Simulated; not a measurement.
Born–Oppenheimer molecular dynamics of H₇N₃Si (11 atoms, charge 0, multiplicity 1). It starts from a relaxed structure.

Method: RKS PBE-D4/6-31G.

| Quantity | Value |
| --- | --- |
| ensemble | NVT, Nosé–Hoover chain |
| time step | 0.5 fs |
| steps asked | 150 |
| set temperature | 300 K |
| thermostat | time constant 50 fs, chain length 5 |
| temperature schedule | 37 steps to 300 K, then 113 steps to 10 K |
| seed | 794067 |

First frame:

```xyz
11
Properties=species:S:1:pos:R:3
Si 0.018 -0.070 -0.049
H 0.110 -0.383 1.438
N 1.714 0.128 -0.509
H 2.468 -0.229 0.071
H 2.003 0.448 -1.429
N -0.754 1.392 -0.664
H -1.758 1.445 -0.810
H -0.256 2.274 -0.728
N -1.014 -1.374 -0.652
H -1.165 -2.223 -0.116
H -1.359 -1.409 -1.607
```

Question: What does the run give?

Answer: All steps were run.

```
steps done                                               : 150
time covered                                             : 75 fs
mean temperature over the second half                    : 190 K
spread of the potential energy over the second half      : 4.2 meV per atom
mean potential energy of the second half above the start : 19.3 meV per atom
```

The conserved energy stayed within 0.1 meV per atom of its start (net change 0.042 meV per atom), so the integration is sound. The schedule's set-point averaged 106 K over the second half and the system 190 K, so it lags behind the ramp. A run of 0.075 ps of so small a system gives no equilibrium averages. Limits of this set-up: no polarisation functions.

Question: What happens to the structure?

Answer: The same pairs are bonded in the first frame and the last. Pairs count as bonded within 1.25 times the sum of covalent radii (0.12 Å more for H–H). Another seed would give other details.

Question: How do temperature and energy run in time?

Answer: 
```tsv
time (fs)	T (K)	potential energy less start (eV)	conserved less start (meV/atom)
0	300	0.000	0.00
3.5	213	0.102	0.05
7	116	0.216	0.09
10.5	120	0.212	0.05
14	114	0.221	0.04
17.5	147	0.186	0.05
21	172	0.162	0.06
24.5	106	0.244	0.08
28	105	0.249	0.05
31.5	190	0.157	0.03
35	183	0.177	0.08
38.5	188	0.181	0.08
42	209	0.167	0.03
45.5	149	0.247	0.07
49	165	0.236	0.09
52.5	230	0.170	0.06
56	176	0.240	0.06
59.5	141	0.285	0.07
63	174	0.249	0.06
66.5	184	0.237	0.08
70	225	0.184	0.07
73.5	253	0.128	0.04
```

Run time: 2.7 min on 1 thread of AMD EPYC 9R45 96-Core Processor (Zen 5), with other jobs on the host, peak memory 0.13 GiB.
